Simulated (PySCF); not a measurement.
Si(F)(Cl)(OH)(OMe) (CH4ClFO2Si), SMILES CO[Si](O)(F)Cl. Atoms are numbered in the order given.

```xyz
10

C     -2.1495    -0.4629     1.0020
O     -1.2171     0.5313     0.6563
Si     0.3030     0.2946     0.1448
O      1.2027    -0.3626     1.3398
F      0.8818     1.7242    -0.2927
Cl     0.3518    -0.9045    -1.5174
H     -1.8355    -1.0092     1.9067
H     -2.2884    -1.1872     0.1815
H     -3.1138     0.0240     1.2039
H      2.0909    -0.6653     1.1300
```
Charge 0, spin multiplicity 1.

The structure is a stationary point at PBE0-D3(BJ)/def2-SVP. Other conformers were not sampled.

Calculation: HF/def2-TZVP run with PySCF.

Atomic charges (e):

| atom | IAO | meta-Löwdin |
|---|---|---|
| C1 | -0.11 | -0.02 |
| O2 | -0.73 | -0.69 |
| Si3 | 1.85 | 1.73 |
| O4 | -0.85 | [?] |
| F5 | -0.58 | [?] |
| Cl6 | -0.36 | [?] |
| H7 | 0.12 | [?] |
| H8 | 0.12 | [?] |
| H9 | 0.14 | [?] |
| H10 | 0.39 | 0.37 |

Task: Fill in the missing entries. (An estimate is asked for; the answer gives what the named calculation found.)

Result: 
- O4, meta-Löwdin: -0.80
- F5, meta-Löwdin: -0.55
- Cl6, meta-Löwdin: -0.34
- H7, meta-Löwdin: 0.10
- H8, meta-Löwdin: 0.09
- H9, meta-Löwdin: 0.11

Computed Mayer and Wiberg (Löwdin basis) orders of the bonds:
```tsv
bond	Mayer	Wiberg
C1–O2	0.87	1.48
O2–Si3	1.17	1.56
Si3–O4	1.15	1.66
Si3–F5	1.02	1.63
Si3–Cl6	1.08	1.76
C1–H7	0.99	0.94
C1–H8	0.98	0.94
C1–H9	0.98	0.94
O4–H10	0.85	1.01
```
